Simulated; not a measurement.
A set of 12 reactions (group exchange), with CCSD(T)/CBS values in kJ/mol:

| reaction | ΔE |
| --- | --- |
| `N[SiH2][SiH](F)Br` + BH₃ → `B[SiH](F)[SiH2]N` + HBr | 122.4 |
| `N[SiH]1N=C1Cl` + `FCF` → `FC(F)[SiH]1N=C1Cl` + NH₃ | 112.8 |
| `C#[C][SnH]([Cl])[Cl]` + `CNCN` → `[Cl][SnH2][Cl]` + `C#CN(C)CN` | 54.5 |
| `B[CH2][GaH][CH3]` + `O[SiH](O)F` → `B[Si](O)(O)F` + `[CH3][GaH][CH3]` | 73.4 |
| `C=CN([SiH3])C=O` + `FBCF` → `O=CC(F)BF` + `C=CN[SiH3]` | 54.4 |
| `C=CC#C[SeH]` + `[ZnH2]` → `C=[CH][ZnH]` + `C#C[SeH]` | 7.4 |
| `OC(S)(S)[SeH]` + `C1C[SiH2]1` → `[SeH]C1C[SiH2]1` + `OC(S)S` | -14.6 |
| `C[SiH]([SiH3])[S][AlH2]` + `CC=S` → `C[SiH]([SiH3])C=S` + `C[S][AlH2]` | 109.7 |
| `C[SiH2]B(O)O` + `FC(F)(F)SC(F)(F)F` → `OB(O)SC(F)(F)F` + `C[SiH2]C(F)(F)F` | -140.0 |
| `CO[SiH2]CS` + BH₃ → `B[SiH2]CS` + CH₃OH | 117.5 |
| `CC[TeH]` + `C[SiH2]O` → `O[SiH2]C[TeH]` + `CC` | -11.2 |
| `NB(Cl)O[SiH3]` + `F[CH2][AlH][SiH3]` → `F[CH2][Al]([SiH3])[SiH3]` + `NB(O)Cl` | 71.4 |

Program: an electronic-structure code. Geometries: PBE0-D4/def2-TZVP. ΔE: electronic, gas phase. CCSD(T)/CBS adds triple-zeta CCSD(T) − MP2 to the extrapolated MP2 energy (def2 sets, frozen cores). This one scheme is used for every species. DFT in def2-TZVPP. B3LYP here is the variant with VWN-RPA as its local correlation; programs differ in this. Elements past krypton have def2 core potentials. For Br, Ga, Se, Sn, Te outer-core shells are correlated without core-valence functions, which leaves a few kJ/mol of doubt a bond. Scalar relativity is left out up to krypton. One conformer a species, not always the lowest. Close contacts that the SMILES don't draw, and that count in the energies: H···Al 1.96 Å in `C[SiH]([SiH3])[S][AlH2]`.

Problem. Give the mean, mean absolute and largest difference (level minus CCSD(T)/CBS, kJ/mol) for: PBE-D4, r2SCAN-D4, PBE0-D4, B2PLYP, PBE, r2SCAN, B3LYP, MP2/def2-TZVPP, SCS-MP2/def2-TZVPP, MP2/def2-QZVPP, SCS-MP2/def2-QZVPP, HF/CBS(def2), MP2/CBS(def2), CCSD/CBS(def2). (An estimate is asked.)

Solution. The program gave:
```tsv
level	mean	mean absolute	largest
PBE-D4	-6.0	13.2	-28.3
r2SCAN-D4	-0.8	7.2	-23.0
PBE0-D4	-3.4	9.6	-25.0
B2PLYP	-0.3	3.8	-11.2
PBE	-7.0	13.0	-28.7
r2SCAN	-1.0	7.0	-22.5
B3LYP	-3.3	6.4	-20.0
MP2/def2-TZVPP	3.8	4.7	10.1
SCS-MP2/def2-TZVPP	2.9	4.3	11.5
MP2/def2-QZVPP	4.4	5.4	11.3
SCS-MP2/def2-QZVPP	3.3	4.6	13.2
HF/CBS(def2)	2.7	13.7	28.7
MP2/CBS(def2)	4.6	5.7	13.7
CCSD/CBS(def2)	-0.3	2.1	4.1
```

The largest T1 diagnostic in the set is 0.016, for `[ZnH2]` (customary mark 0.02).

CCSD(T)/CBS is a level of theory with its own doubt, and the functionals carry their triple-zeta basis error, so these figures describe this set and don't rank the functionals.

Wall-clock times of runs on species here (2 to 14 atoms): PBE-D4/def2-TZVPP single point (47 runs), 0.5 to 14 s each on 2 to 4 threads, plus one NVIDIA H100 GPU for 2 of the runs; r2SCAN-D4/def2-TZVPP single point (47 runs), 0.9 to 21 s each on 2 to 4 threads, plus one NVIDIA H100 GPU for 2 of the runs; PBE0-D4/def2-TZVP relaxation (47 runs), 2 s to 4.4 min each on 2 to 4 threads, plus one NVIDIA H100 GPU for 3 of the runs; CCSD(T)/def2-TZVPP single point (45 runs), 0.85 s to 17 min each on 2 to 4 threads, plus one NVIDIA H100 GPU for 5 of the runs. They ran on various AMD EPYC, Arm Neoverse and Intel Xeon processors (where recorded). Some hosts and some GPUs were shared, and the program was a development build.
